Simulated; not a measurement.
Results of a calculation; reference values are marked as such.
Po60+, configuration [Ar] 3d6.

Code: a radial shooting solver on a logarithmic mesh with Libxc functionals. Model: Dirac Kohn-Sham, PW91, spin-unpolarised, spherical densities, finite nucleus; open shells fill j = l - 1/2 first; Fermi nuclear charge, rms radius 5.5628 fm.

Energy parts (eV):
total: -511984.46
kinetic: 614152.26
electron-nucleus: -1190107.94
Hartree: 70915.73
exchange-correlation: -6944.51

Orbitals (lengths in bohr, moments of r in powers of bohr; r(max) is where P^2 peaks):
| orbital | occ. | eigenvalue (eV) | <1/r> | r(max) | <r^2> | <r^4> | small-component weight |
|---|---|---|---|---|---|---|---|
| 1s1/2 | 2 | -97140.40 | 105.1 | 0.009479 | 0.0003356 | 3.136e-07 | 1.03e-01 |
| 2s1/2 | 2 | -20778.69 | 26.24 | 0.05537 | 0.004972 | 0.00004348 | 2.41e-02 |
| 2p1/2 | 2 | -20166.34 | 26.18 | 0.04031 | 0.003480 | 0.00002539 | 2.42e-02 |
| 2p3/2 | 4 | -17687.13 | 20.62 | 0.04820 | 0.004631 | 0.00004183 | 2.12e-02 |
| 3s1/2 | 2 | -7714.904 | 10.02 | 0.1528 | 0.03009 | 0.001348 | 8.80e-03 |
| 3p1/2 | 2 | -7458.218 | 9.935 | 0.1417 | 0.02699 | 0.001135 | 8.73e-03 |
| 3p3/2 | 4 | -6847.526 | 8.463 | 0.1564 | 0.03219 | 0.001586 | 7.92e-03 |
| 3d3/2 | 4 | -6460.634 | 8.334 | 0.1201 | 0.02386 | 0.0009649 | 7.73e-03 |
| 3d5/2 | 2 | -6326.607 | 8.012 | 0.1241 | 0.02523 | 0.001065 | 7.52e-03 |

The highest occupied level is 3d5/2 at -6326.6 eV. Summed over all electrons, <r^2> = 0.4250 bohr^2, which gives a Langevin (diamagnetic) susceptibility term of -0.337 x 10^-6 cm^3/mol. For comparison, the ionisation energy in NIST's Atomic Spectra Database is 6405 eV (theoretical). In exact Kohn-Sham theory the highest level is minus the ionisation energy; the functional's error, spin-orbit coupling or QED terms that a run lacks, the filling of open shells and the uncertainty of a tabulated value can all part the two. The electron density at the nucleus is 3.196e+06 e/bohr^3.

Beside tabulated values, note that spin-unpolarised runs miss the spin-polarisation part of the exchange energy of open shells.

The calculation behind this took 0.07 s (wall time) on one thread (processor not recorded).
